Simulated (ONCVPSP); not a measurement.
**PBE ONCV dataset for Cm (Z = 96), scalar-relativistic all-electron reference.**

curium, optimised norm-conserving Vanderbilt (ONCV), made with ONCVPSP 4.0.1 (PBE, scalar-relativistic). Core [Xe] 4f14 5d10, reference 5f7 6s2 6p6 6d1 7s0.5 (charge +1.5). Waves: 6s+7s: rc 2.20 bohr, ncon 4, nbas 8, qcut 4.8 1/bohr, 2 projectors; 6p: rc 2.90 bohr, ncon 3, nbas 6, qcut 5.1 1/bohr, 2 projectors, debl 3.2 Ha; 6d: rc 3.34 bohr, ncon 3, nbas 7, qcut 4.9 1/bohr, 3 projectors, debl 3.5 Ha; 5f: rc 1.82 bohr, ncon 3, nbas 7, qcut 11.6 1/bohr, 2 projectors, debl 0.8 Ha. Local part: polynomial inside 1.24 bohr (lpopt 5, dvloc0 3 Ha). Core correction: Teter function, fcfact 6, rcfact 1.55.

In the p channel the program set the typed energies aside and used -1.322, 0.050 Ha.

Poles of the logarithmic derivatives, all-electron (AE) and pseudo (PS). Narrow ghost or core levels that the grid stepped over were put in at their known energies. s: poles at -2.2, 3.4 (AE) and -2.2, -2.2, 3.3 (PS) Ha. p: poles at -1.2, 1.7 (AE) and -1.2, 1.2, 1.8 (PS) Ha. d: poles at -0.2, 2.0 (AE) and -0.2, 1.9 (PS) Ha. f: poles at -0.2 (AE) and -0.2 (PS) Ha. Test radii: s 2.23, p 2.94, d 3.40, f 1.84 bohr.

- Cutoffs needed: 44 Ha and 50 Ha (the cutoffs (Ha) at which the residual kinetic energy of the hardest occupied pseudo-wave falls to 1 and 0.1 mHa per electron)
- Ghost test: ghosts flagged at negative energy: s at -59.3 eV; GHOST(+) flagged for p at 35.7 eV, d at 228.1 eV; a true bound ghost makes a file unfit for plane-wave use
- Largest excitation error: +131 meV (all-electron minus pseudo) for 5f6 6s2 6p6 6d2 7s2, out of 4 test configurations
- rms error of d²Exc/dni dnj: 4.24 mHa without and 2.50 mHa with the model core

Timing: the ONCVPSP run behind this took 7.4 s (wall time) on one thread (processor not recorded).
